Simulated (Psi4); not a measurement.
HBe, charge +1, singlet, at a GFN2-xTB geometry (such geometries of metal compounds can be far from the true shape) (a state made from the parent by changing its charge).

Psi4 was given this input:
```
memory 2 GB

molecule mol {
1 1
Be   -0.000000   -0.000000   -0.279547
H     0.000000    0.000000    1.118187
}

set {
  basis def2-sv(p)
  reference rks
}

energy('r2scan')
print_variables()
```

Question: Give the nuclear repulsion energy at the level R2SCAN/def2-SV(P) (Psi4).

Answer: 1.5144 Eh

Question: What is the computed number of basis functions (R2SCAN/def2-SV(P))?

Answer: 11

Question: What is the computed total energy (R2SCAN/def2-SV(P))?

Answer: -14.9132 Eh
